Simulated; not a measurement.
Reactions of `C=C(F)C#CC`.

Gas-phase electronic energies from the program, PBE0-D4/def2-TZVP geometries. CCSD(T)/CBS adds triple-zeta CCSD(T) − MP2 to the extrapolated MP2 energy (def2 sets, frozen cores). This one scheme is used for every species, atoms too. No spin–orbit coupling; open shells (•) take unrestricted orbitals. Spin–orbit coupling would lower the free atoms: a little for C, F. For Ge outer-core shells are correlated without core-valence functions, so the limit isn't a true one: a few kJ/mol of doubt a bond, and 10 to 20 or more in all where bonds break to atoms. Scalar relativity is left out up to krypton. Each species was taken in one conformer, which may not be the lowest.

Order these by ΔE at CCSD(T)/CBS, lowest first. (An estimate is asked.)
A. `C=C(F)C#CC` + H₂ → `C#CC` + `C=CF`
B. `C=C(F)C#CC` → 5 C• + F• + 5 H•
C. `C=C(F)C#CC` + CH₄ → `C=C(C)C#CC` + H–F
D. `C=C(F)C#CC` + `[SiH3]S` → `C=C(F)S[SiH3]` + `C#CC`
E. `C=C(F)C#CC` + HCl → `C=C(F)Cl` + `C#CC`
F. `C=C(F)C#CC` + `[OH][GeH3]` → `CC#C[O][GeH3]` + `C=CF`
G. `C=C(F)C#CC` → `FC1=CC=CC1`

G (-114.3 kJ/mol), C (-46.3 kJ/mol), A (-30.9 kJ/mol), D (+31.2 kJ/mol), E (+51.3 kJ/mol), F (+79.8 kJ/mol), B (+4844.9 kJ/mol).

Largest T1 diagnostic: 0.013, for `C=C(F)S[SiH3]`.

Wall-clock times of runs on species here (2 to 14 atoms): PBE0-D4/def2-TZVP relaxation (14 runs), 0.15 s to 2.1 min each; PBE0-D4/def2-TZVP vibrational analysis (9 runs), 0.15 to 73 s each. They ran on 2 to 4 threads of various Arm Neoverse and Intel Xeon processors (where recorded). Some hosts were shared, and the program was a development build.
